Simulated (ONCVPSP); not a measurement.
# Scattering properties, ONCV potential for Cf (Z = 98)

Cf, optimised norm-conserving Vanderbilt (ONCV), made with ONCVPSP 4.0.1 (LDA (Perdew-Wang 92), fully relativistic). Core [Xe] 4f14 5d10, reference 5f10 6s2 6p6 (charge +2). Waves: 6s: rc 1.85 bohr, ncon 4, nbas 8, qcut 5.8 1/bohr, 3 projectors, debl 1.9 Ha; 6p: rc 1.60 bohr, ncon 4, nbas 9, qcut 5.6 1/bohr, 1 projector; d scattering state at 0.29 Ha: rc 1.90 bohr, ncon 3, nbas 7, qcut 5.5 1/bohr, 1 projector; 5f: rc 1.55 bohr, ncon 4, nbas 9, qcut 10.2 1/bohr, 2 projectors, debl 2.5 Ha. Local part: polynomial inside 1.00 bohr (lpopt 5, dvloc0 -2 Ha). Core correction: Teter function, fcfact 3.25, rcfact 1.75.

Open shells are filled in proportion to 2j + 1.

In the s channel the program set the typed energies aside and used -2.597, 0.250, 2.150 Ha. In the d channel the program set the typed energies aside and used 0.050 Ha (j = l + 1/2; the other j can differ).

The phase is arctan(r·R′/R) of the radial function R(r), unwrapped; energies in Ha, scanned from -4 to 5 Ha. A pole is an energy at which the radial function vanishes at the test radius. The pseudo phase is shifted by a multiple of π to meet the all-electron one at the reference energy, and phase errors are pseudo minus all-electron; the curves can meet again beyond the range given. Levels narrower than the energy grid can be missing from the lists of poles.

```tsv
channel	radius (bohr)	reference energy (Ha)	poles, all-electron	poles, pseudo	unbroken range about the reference energy with phases within 0.05 rad	phase error 1 Ha above the reference energy (rad)
s	1.87	-2.60	-1.96	-1.96	the whole range	-0.000
p3/2	1.62	-1.31	1.87	1.49	below 2.2	-0.005
p1/2	1.62	-1.80	0.26	0.20	below 2.3	-0.002
d5/2	1.93	0.05	2.20	-2.36, 2.13	-2.0 to 3.7	-0.001
d3/2	1.93	0.05	1.95	-2.30, 1.90	-2.1 to 3.7	-0.001
f7/2	1.57	-0.65	0.14	0.14	below 3.2	+0.001
f5/2	1.57	-0.71	0.02	0.01, 2.36	below 2.2	-0.003
```

Note: ghosts flagged at negative energy: s at -325.1 eV, p3/2 at -260.3 eV, d5/2 at -64.8 eV, f7/2 at -219.9 eV, p1/2 at -182.9 eV and 1 more; GHOST(+) flagged for f5/2 at 63.9 eV, s at 424.3 eV. A true bound ghost makes a file unfit for plane-wave use.

Phases in the d5/2 channel:

```json
{"E (Ha)": "-3.98", "all-electron": "1.320", "pseudo": "4.439"}
{"E (Ha)": "-3.74", "all-electron": "1.304", "pseudo": "4.423"}
{"E (Ha)": "-3.50", "all-electron": "1.287", "pseudo": "4.404"}
{"E (Ha)": "-3.26", "all-electron": "1.267", "pseudo": "4.381"}
{"E (Ha)": "-3.02", "all-electron": "1.245", "pseudo": "4.350"}
{"E (Ha)": "-2.78", "all-electron": "1.218", "pseudo": "4.304"}
{"E (Ha)": "-2.54", "all-electron": "1.185", "pseudo": "4.180"}
{"E (Ha)": "-2.30", "all-electron": "1.145", "pseudo": "1.319"}
{"E (Ha)": "-2.06", "all-electron": "1.092", "pseudo": "1.144"}
{"E (Ha)": "-1.82", "all-electron": "1.021", "pseudo": "1.051"}
{"E (Ha)": "-1.58", "all-electron": "0.922", "pseudo": "0.943"}
{"E (Ha)": "-1.34", "all-electron": "0.776", "pseudo": "0.791"}
{"E (Ha)": "-1.10", "all-electron": "0.551", "pseudo": "0.562"}
{"E (Ha)": "-0.86", "all-electron": "0.208", "pseudo": "0.214"}
{"E (Ha)": "-0.62", "all-electron": "-0.232", "pseudo": "-0.231"}
{"E (Ha)": "-0.38", "all-electron": "-0.638", "pseudo": "-0.638"}
{"E (Ha)": "-0.14", "all-electron": "-0.922", "pseudo": "-0.923"}
{"E (Ha)": "0.10", "all-electron": "-1.107", "pseudo": "-1.107"}
{"E (Ha)": "0.34", "all-electron": "-1.229", "pseudo": "-1.229"}
{"E (Ha)": "0.58", "all-electron": "-1.314", "pseudo": "-1.315"}
{"E (Ha)": "0.82", "all-electron": "-1.378", "pseudo": "-1.379"}
{"E (Ha)": "1.06", "all-electron": "-1.427", "pseudo": "-1.428"}
{"E (Ha)": "1.30", "all-electron": "-1.466", "pseudo": "-1.468"}
{"E (Ha)": "1.54", "all-electron": "-1.499", "pseudo": "-1.502"}
{"E (Ha)": "1.78", "all-electron": "-1.528", "pseudo": "-1.532"}
{"E (Ha)": "2.02", "all-electron": "-1.553", "pseudo": "-1.559"}
{"E (Ha)": "2.26", "all-electron": "-1.577", "pseudo": "-1.584"}
{"E (Ha)": "2.50", "all-electron": "-1.599", "pseudo": "-1.609"}
{"E (Ha)": "2.74", "all-electron": "-1.621", "pseudo": "-1.634"}
{"E (Ha)": "2.98", "all-electron": "-1.643", "pseudo": "-1.661"}
{"E (Ha)": "3.22", "all-electron": "-1.665", "pseudo": "-1.690"}
{"E (Ha)": "3.46", "all-electron": "-1.690", "pseudo": "-1.724"}
{"E (Ha)": "3.70", "all-electron": "-1.718", "pseudo": "-1.765"}
{"E (Ha)": "3.94", "all-electron": "-1.749", "pseudo": "-1.820"}
{"E (Ha)": "4.18", "all-electron": "-1.788", "pseudo": "-1.896"}
{"E (Ha)": "4.42", "all-electron": "-1.837", "pseudo": "-2.017"}
{"E (Ha)": "4.66", "all-electron": "-1.903", "pseudo": "-2.232"}
{"E (Ha)": "4.90", "all-electron": "-1.997", "pseudo": "-2.668"}
```

The ONCVPSP run behind this took 11 s of wall time on one thread (processor not recorded).
